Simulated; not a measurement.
## Molecular dynamics of CH$_{8}$AlFOSi$_{2}$

Input:

```yaml
crystal:
  periodic: [false, false, false]
  atoms:
    - { symbol: O, position_ang: [-0.017728, 1.120397, 0.978338] }
    - { symbol: Si, position_ang: [-1.447914, 0.661933, 0.131986] }
    - { symbol: C, position_ang: [-0.967106, -0.835173, -0.84278] }
    - { symbol: Si, position_ang: [0.948898, -1.08121, -0.801309] }
    - { symbol: F, position_ang: [1.462927, -0.649489, -2.271124] }
    - { symbol: Al, position_ang: [1.640261, 0.323198, 0.924475] }
    - { symbol: H, position_ang: [-0.17582, 1.716729, 1.763892] }
    - { symbol: H, position_ang: [-2.468217, 0.463027, 1.137014] }
    - { symbol: H, position_ang: [-1.752454, 1.816106, -0.701291] }
    - { symbol: H, position_ang: [-1.309924, -0.65403, -1.890476] }
    - { symbol: H, position_ang: [-1.448718, -1.730155, -0.476566] }
    - { symbol: H, position_ang: [1.152713, -2.503177, -0.82291] }
    - { symbol: H, position_ang: [1.693822, -0.205966, 2.328007] }
    - { symbol: H, position_ang: [2.556668, 1.399507, 0.532362] }
basis:
  gaussian: { orbitals: STO-3G }
hamiltonian:
  xc: hf
md:
  timestep: 1.0
  n_steps: 400
  ensemble: nvt_langevin
  temperature: 50.0
  initial_velocities: maxwell_boltzmann
  seed: 559398
  friction: 0.01
scf:
  lower_state_search: "off"
```

Command:

```bash
$ dft run input.yaml --threads 1 --pin off --max-ram 2048MiB --backend cpu --events-out ev --progress --plain --runs-dir out
```

It goes on from the last frame of an earlier run, with new velocities.

Output, in part (step lines, the closing report, with atoms numbered from 0):

```
md step     0: t =     0.00 fs  T =    46.4 K  F+E_penalty+E_count = -27872.49360029 eV  E_kin = 0.084019 eV  (17 SCF iters)
md step     1: t =     1.00 fs  T =    64.4 K  F+E_penalty+E_count = -27872.52969219 eV  E_kin = 0.116490 eV  (18 SCF iters)
md step     2: t =     2.00 fs  T =    80.2 K  F+E_penalty+E_count = -27872.56198446 eV  E_kin = 0.145110 eV  (18 SCF iters)
md step     3: t =     3.00 fs  T =    68.4 K  F+E_penalty+E_count = -27872.54901289 eV  E_kin = 0.123693 eV  (18 SCF iters)
md step     4: t =     4.00 fs  T =    52.4 K  F+E_penalty+E_count = -27872.52376005 eV  E_kin = 0.094752 eV  (18 SCF iters)
md step     5: t =     5.00 fs  T =    49.0 K  F+E_penalty+E_count = -27872.51814372 eV  E_kin = 0.088724 eV  (19 SCF iters)
md step     6: t =     6.00 fs  T =    54.3 K  F+E_penalty+E_count = -27872.53109058 eV  E_kin = 0.098296 eV  (19 SCF iters)
md step     7: t =     7.00 fs  T =    68.7 K  F+E_penalty+E_count = -27872.55192714 eV  E_kin = 0.124265 eV  (18 SCF iters)
[... lines left out ...]
md step   397: t =   397.00 fs  T =    41.0 K  F+E_penalty+E_count = -27872.58407009 eV  E_kin = 0.074224 eV  (18 SCF iters)
md step   398: t =   398.00 fs  T =    48.0 K  F+E_penalty+E_count = -27872.59681861 eV  E_kin = 0.086852 eV  (18 SCF iters)
md step   399: t =   399.00 fs  T =    46.9 K  F+E_penalty+E_count = -27872.59880579 eV  E_kin = 0.084884 eV  (19 SCF iters)
md step   400: t =   400.00 fs  T =    39.4 K  F+E_penalty+E_count = -27872.58641271 eV  E_kin = 0.071264 eV  (19 SCF iters)
Total energy: -27872.58641271 eV, -1024.2986579496 hartree
Atom 0 at    -0.181718     0.952476     1.193231 Å, force    -0.290873     0.474279     0.398417 eV/Å
Atom 1 at    -1.630932     0.588849     0.332963 Å, force     0.530885     0.747841    -0.799946 eV/Å
Atom 2 at    -1.008840    -0.540586    -1.015578 Å, force    -0.475910     0.209132    -0.049760 eV/Å
Atom 3 at     0.829128    -1.002381    -0.802227 Å, force     0.166919     0.067204    -0.695995 eV/Å
Atom 4 at     1.478542    -0.771934    -2.309668 Å, force    -0.297808    -0.077370     0.522292 eV/Å
Atom 5 at     1.541211     0.362570     0.914296 Å, force     0.217643    -0.373761     0.159928 eV/Å
Atom 6 at    -0.273875     1.547608     1.964740 Å, force    -0.225708    -0.144749    -0.265819 eV/Å
Atom 7 at    -2.523081     0.033045     1.268979 Å, force    -0.211410    -0.284688     0.412362 eV/Å
Atom 8 at    -2.185978     1.861299    -0.101427 Å, force     0.457391    -0.677687     0.279627 eV/Å
Atom 9 at    -1.113905    -0.009876    -1.959496 Å, force    -0.067453    -0.216492     0.183137 eV/Å
Atom 10 at    -1.671792    -1.402089    -1.062878 Å, force     0.332135     0.176385    -0.097309 eV/Å
Atom 11 at     0.813991    -2.424143    -0.647224 Å, force     0.012075    -0.047642     0.065594 eV/Å
Atom 12 at     1.826650    -0.373860     2.189249 Å, force     0.031255     0.415302    -0.322635 eV/Å
Atom 13 at     2.299824     1.592530     0.538149 Å, force    -0.179142    -0.267753     0.210108 eV/Å
Dipole moment:    -0.917787     0.458216     0.532220 e Å
```

The steps, from the saved trajectory:

```
time (fs)  T (K)  potential energy less start (eV)
        0     46                             0.000
       13     82                            -0.077
       26     71                            -0.073
       39     76                            -0.084
       52     52                            -0.060
       65     65                            -0.079
       78     61                            -0.073
       91     51                            -0.067
      104     45                            -0.082
      117     46                            -0.078
      130     50                            -0.106
      143     57                            -0.108
      156     46                            -0.081
      169     55                            -0.102
      182     50                            -0.096
      195     50                            -0.096
      208     30                            -0.066
      221     47                            -0.098
      234     53                            -0.104
      247     30                            -0.085
      260     40                            -0.121
      273     42                            -0.116
      286     39                            -0.105
      299     28                            -0.087
      312     40                            -0.118
      325     40                            -0.111
      338     44                            -0.102
      351     47                            -0.102
      364     44                            -0.100
      377     53                            -0.108
      390     40                            -0.095
```

The run went to its last step. The mean temperature of the second half is 16 % below the set value. A run of 0.4 ps of so small a system gives no equilibrium averages. Limits of this set-up: minimal basis.

The same pairs are bonded in the first frame and the last. Pairs count as bonded within 1.25 times the sum of covalent radii (0.12 Å more for H–H).

Last frame:

```xyz
14
Properties=species:S:1:pos:R:3
O -0.182 0.953 1.193
Si -1.631 0.589 0.333
C -1.009 -0.541 -1.016
Si 0.829 -1.002 -0.802
F 1.478 -0.772 -2.310
Al 1.541 0.363 0.914
H -0.274 1.548 1.965
H -2.523 0.033 1.269
H -2.186 1.861 -0.101
H -1.114 -0.010 -1.960
H -1.672 -1.402 -1.063
H 0.814 -2.424 -0.647
H 1.827 -0.374 2.189
H 2.300 1.593 0.538
```

The run took 6.7 min on 1 thread of Intel(R) Xeon(R) 6975P-C (Granite Rapids), on a shared host, peak memory 0.13 GiB.
